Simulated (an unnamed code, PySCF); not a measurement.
Molecule: NaF, net charge 0, singlet state. SMILES: [F][Na]
Coordinates optimised at B3LYP-D3(BJ)/def2-TZVP (unnamed code):
```xyz
2

Na     0.0000     0.0000    -0.8672
F      0.0000     0.0000     1.0599
```

Wanted: atomisation energy, in kcal/mol. Conventions: atomisation electronic, to ground-state atoms; non-relativistic; frozen cores in correlated levels; spin-orbit terms left out; open shells spin-unrestricted. Basis-set limits of correlation are two-point, X^-3; Hartree-Fock from the larger set. First-principles rows: single points at B3LYP-D3(BJ) geometries (unnamed code).

| species | coefficient | E at BP86/def2-SVP (PySCF), Eh | E at PBE/def2-TZVPD (unnamed code), Eh |
|---|---|---|---|
| [F][Na] | -1 | -262.02913 | -262.01326 |
| F atom | +1 | -99.63266 | -99.67049 |
| Na atom | +1 | -162.22172 | -162.16048 |

Coupled cluster (unnamed code) is a level with limits of its own, used here on species with T1 under 0.025 (0.045 for open shells) and stable references: CCSD(T)/CBS(def2-TZVPPD,def2-QZVPPD). Value to compare with, CCSD(T)/CBS(def2-TZVPPD,def2-QZVPPD) (unnamed code): 114.9 kcal/mol. 1 Eh = 627.5095 kcal/mol.

**Question.** Compute it at each level from the table, and compare with CCSD(T)/CBS(def2-TZVPPD,def2-QZVPPD) (unnamed code).

**Answer.** 
- BP86/def2-SVP: the sum of coefficient times E is 0.17475 Eh, or 109.66 kcal/mol. Result: 109.7 kcal/mol. Its difference against CCSD(T)/CBS(def2-TZVPPD,def2-QZVPPD) (unnamed code) is -5.2 kcal/mol.
- PBE/def2-TZVPD: the sum of coefficient times E is 0.18229 Eh, or 114.39 kcal/mol. Result: 114.4 kcal/mol. Its difference against CCSD(T)/CBS(def2-TZVPPD,def2-QZVPPD) (unnamed code) is -0.5 kcal/mol.
